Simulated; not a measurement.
The bohrium ion Bh+ inside a hard spherical wall (all orbitals vanish at R), configuration held at [Rn] 5f14 6d4 7s2 and not refilled when levels cross. All-electron calculation, scalar-relativistic Kohn-Sham, PBEsol, spin-polarised, spherical densities, finite nucleus; open shells are filled with parallel spins first (spin-orbit coupling, left out, can overturn this in heavy ions); Fermi nuclear charge, rms radius 5.97 fm (estimated from 0.836 A^(1/3) + 0.57 fm). Program: a radial shooting solver on a logarithmic mesh with Libxc functionals. Eigenvalues in eV for spin up, with the zero of energy where the potential of the charges vanishes at infinity; a dash marks a level that is unbound or too diffuse for the functional's potential to be trusted. A positive occupied level is held by the wall or, in an anion where self-interaction has pushed it up, behind a barrier. The pressure on the wall is -dE/dV.

[
 {"R (bohr)": "free", "E (hartree)": "-41470.2775", "kinetic (hartree)": "52882.611", "e(6p)": "-53.901", "e(5f)": "-45.819", "e(7s)": "-15.758", "e(6d)": "-13.965", "e(7p, empty)": "-7.368", "e(7d, empty)": "-", "pressure (GPa)": "0"},
 {"R (bohr)": "20", "E (hartree)": "-41470.2775", "kinetic (hartree)": "52882.611", "e(6p)": "-53.901", "e(5f)": "-45.819", "e(7s)": "-15.758", "e(6d)": "-13.965", "e(7p, empty)": "-7.368", "e(7d, empty)": "-", "pressure (GPa)": "< 0.0001"},
 {"R (bohr)": "15", "E (hartree)": "-41470.2775", "kinetic (hartree)": "52882.611", "e(6p)": "-53.901", "e(5f)": "-45.819", "e(7s)": "-15.758", "e(6d)": "-13.965", "e(7p, empty)": "-7.368", "e(7d, empty)": "-", "pressure (GPa)": "< 0.0001"},
 {"R (bohr)": "12", "E (hartree)": "-41470.2775", "kinetic (hartree)": "52882.611", "e(6p)": "-53.901", "e(5f)": "-45.819", "e(7s)": "-15.758", "e(6d)": "-13.965", "e(7p, empty)": "-7.367", "e(7d, empty)": "-1.956", "pressure (GPa)": "< 0.0001"},
 {"R (bohr)": "6", "E (hartree)": "-41470.2630", "kinetic (hartree)": "52882.758", "e(6p)": "-53.480", "e(5f)": "-45.378", "e(7s)": "-15.380", "e(6d)": "-13.589", "e(7p, empty)": "-6.141", "e(7d, empty)": "4.028", "pressure (GPa)": "1.57"},
 {"R (bohr)": "4", "E (hartree)": "-41469.8808", "kinetic (hartree)": "52885.096", "e(6p)": "-49.354", "e(5f)": "-40.814", "e(7s)": "-10.000", "e(6d)": "-9.451", "e(7p, empty)": "4.429", "e(7d, empty)": "25.979", "pressure (GPa)": "96.7"},
 {"R (bohr)": "3.5", "E (hartree)": "-41469.3498", "kinetic (hartree)": "52887.787", "e(6p)": "-46.141", "e(5f)": "-37.111", "e(7s)": "-4.184", "e(6d)": "-5.659", "e(7p, empty)": "14.421", "e(7d, empty)": "42.389", "pressure (GPa)": "307"},
 {"R (bohr)": "3", "E (hartree)": "-41467.9928", "kinetic (hartree)": "52894.203", "e(6p)": "-40.430", "e(5f)": "-30.478", "e(7s)": "8.553", "e(6d)": "1.900", "e(7p, empty)": "34.649", "e(7d, empty)": "72.072", "pressure (GPa)": "1120"},
 {"R (bohr)": "2", "E (hartree)": "-41450.5242", "kinetic (hartree)": "52967.965", "e(6p)": "3.017", "e(5f)": "12.431", "e(7s)": "123.89", "e(6d)": "63.619", "e(7p, empty)": "189.12", "e(7d, empty)": "264.72", "pressure (GPa)": "29100"},
 {"R (bohr)": "1.5", "E (hartree)": "-41390.5332", "kinetic (hartree)": "53191.705", "e(6p)": "117.02", "e(5f)": "94.159", "e(7s)": "398.49", "e(6d)": "215.35", "e(7p, empty)": "516.85", "e(7d, empty)": "633.61", "pressure (GPa)": "258000"}
]

Cost: 10 timed runs behind this took 0.34 to 0.4 s of wall time each (median 0.38 s), on one thread (processor not recorded).
